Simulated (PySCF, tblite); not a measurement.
Isomers of C5H12FOPSi, one GFN2-xTB conformer each. Single-point energies are computed at PBE0/pcSseg-1 (PySCF, gas phase, no added dispersion term), electronic only.

| SMILES | GFN2-xTB relative energy (kcal/mol) |
| --- | --- |
| O=[P@@H]1CCC[C@@H](F)[C@@H]1[SiH3] | 29.2 |
| C[P@]1(=O)CC[Si@@H](F)CC1 | 0.0 |

Conformers: `[O:1]=[P@@H:2]1[CH2:3][CH2:4][CH2:5][C@@H:6]([F:7])[C@@H:8]1[SiH3:9]` with O1–P2–C3–C4 -66°, P2–C3–C4–C5 -62°, C3–C4–C5–C6 65°, C4–C5–C6–F7 171°; `[CH3:1][P@:2]1(=[O:3])[CH2:4][CH2:5][Si@@H:6]([F:7])[CH2:8][CH2:9]1` with C1–P2–C4–C5 180°, P2–C4–C5–Si6 62°, C4–C5–Si6–F7 -172°, C5–Si6–C8–C9 53°.

**Question.** What does PBE0/pcSseg-1 give for the same structures?

**Answer.** 
```json
{"SMILES": "C[P@]1(=O)CC[Si@@H](F)CC1", "PBE0/pcSseg-1 E (Eh)": "-1003.05059", "PBE0/pcSseg-1 (kcal/mol)": "0.0", "GFN2-xTB (kcal/mol)": "0.0", "point group": "Cs"}
{"SMILES": "O=[P@@H]1CCC[C@@H](F)[C@@H]1[SiH3]", "PBE0/pcSseg-1 E (Eh)": "-1002.95607", "PBE0/pcSseg-1 (kcal/mol)": "59.3", "GFN2-xTB (kcal/mol)": "29.2", "point group": "C1"}
```

Both levels put the same isomer lowest. As drawn, the lower has an Si–F bond, which the higher lacks.

**Question.** Which frontier levels, dipoles and rotational constants go with these structures?

**Answer.** 
```tsv
SMILES	HOMO (eV, PBE0/pcSseg-1)	LUMO (eV)	dipole (D)	A, B, C (MHz)
C[P@]1(=O)CC[Si@@H](F)CC1	-7.57	0.34	4.50	2296, 777.0, 705.8
O=[P@@H]1CCC[C@@H](F)[C@@H]1[SiH3]	-7.85	0.56	3.61	1473, 1127, 731.7
```

**Question.** What happens when harmonic zero-point energies from GFN2-xTB frequencies are added?

**Answer.** 
```tsv
SMILES	ZPE (kcal/mol)	electronic (kcal/mol)	with ZPE (kcal/mol)
C[P@]1(=O)CC[Si@@H](F)CC1	102.1	0.0	0.0
O=[P@@H]1CCC[C@@H](F)[C@@H]1[SiH3]	99.4	59.3	56.7
```

The zero-point energies span 2.7 kcal/mol. The order is unchanged.

Two of the runs behind this (PBE0/pcSseg-1 NMR shielding; inputs of 21 atoms) took 2.3 min of wall time each, on one thread (processor not recorded).
